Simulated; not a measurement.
Reactions of C₂H₁₀GeSi (`[CH3][GeH]([CH3])[SiH3]`).

Gas-phase electronic energies from the program, PBE0-D4/def2-TZVP geometries. CBS: MP2 limit from def2 TZ/QZ plus the TZ coupled-cluster correction, frozen cores. This one scheme is used for every species, atoms too. DFT in def2-TZVPP. No spin–orbit coupling; open shells (•) take unrestricted orbitals. Spin–orbit coupling would lower the free atoms: a little for C, Si; clearly for Ge. def2 core potentials past Kr. For Br, Ga, Ge, Sn outer-core shells are correlated without core-valence functions, so the limit isn't a true one: a few kJ/mol of doubt a bond, and 10 to 20 or more in all where bonds break to atoms. Scalar relativity is left out up to krypton. One conformer a species, not always the lowest.

```
                                                                                          reaction  CCSD(T)/CBS(def2) (kJ/mol)
                                  `[CH3][GeH]([CH3])[SiH3]` + H₂S → `[CH3][GeH]([SiH3])[SH]` + CH₄                           ?
                                                  `[CH3][GeH]([CH3])[SiH3]` → `C[CH2][GeH2][SiH3]`                           ?
      `[CH3][GeH]([CH3])[SiH3]` + `[CH3][GaH][SiH3]` → `[CH3][Ga]([SiH3])[GeH]([CH3])[SiH3]` + CH₄                         -70
                       `[CH3][GeH]([CH3])[SiH3]` + `C#CBO` → `OB[SiH3]` + `C#[C][GeH]([CH3])[CH3]`                          64
`[CH3][GeH]([CH3])[SiH3]` + `[CH3][Al]([OH])[F]` → `[OH][Al]([F])[CH2][SiH3]` + `[CH3][GeH2][CH3]`                           8
                                  `[CH3][GeH]([CH3])[SiH3]` + HCl → `[CH3][GeH]([SiH3])[Cl]` + CH₄                         -98
                                              `[CH3][GeH]([CH3])[SiH3]` → 2 C• + Ge• + 10 H• + Si•                           ?
                      `[CH3][GeH]([CH3])[SiH3]` + `S[Si]Br` → `[CH3][GeH]([SiH3])[SH]` + `C[Si]Br`                          49
             `[CH3][GeH]([CH3])[SiH3]` + `C[S][Sn][OH]` → `C[S][Sn][O][SiH3]` + `[CH3][GeH2][CH3]`                         -93
                                  `[CH3][GeH]([CH3])[SiH3]` + HBr → `[CH3][GeH]([CH3])[Br]` + SiH₄                         -85
```

(1) Fill in the missing values. (An estimate is asked.)

Largest T1 diagnostic: 0.016, for `C[S][Sn][OH]`.

## Answers

(1) The program gave: `[CH3][GeH]([CH3])[SiH3]` + H₂S → `[CH3][GeH]([SiH3])[SH]` + CH₄: -69.5 kJ/mol; `[CH3][GeH]([CH3])[SiH3]` → `C[CH2][GeH2][SiH3]`: +37.4 kJ/mol; `[CH3][GeH]([CH3])[SiH3]` → 2 C• + Ge• + 10 H• + Si•: +4672.6 kJ/mol.

Wall times of runs on species here (2 to 19 atoms): PBE0-D4/def2-TZVPP single point (22 runs), 0.2 to 9 s each on 2 to 4 threads, plus one NVIDIA H100 GPU for 5 of the runs; PBE0-D4/def2-TZVP relaxation (22 runs), 0.6 s to 1.8 min each on 2 to 4 threads, plus one NVIDIA H100 GPU for 6 of the runs; CCSD(T)/def2-TZVPP single point (22 runs), 0.25 s to 4 min each on 2 to 4 threads, plus one NVIDIA H100 GPU for 7 of the runs; PBE0-D4/def2-TZVP vibrational analysis (14 runs), 1.5 s to 4.2 min each on 2 to 4 threads. They ran on various AMD EPYC, Arm Neoverse and Intel Xeon processors (where recorded). Some hosts and some GPUs were shared, so the times are rough. The program was a development build.
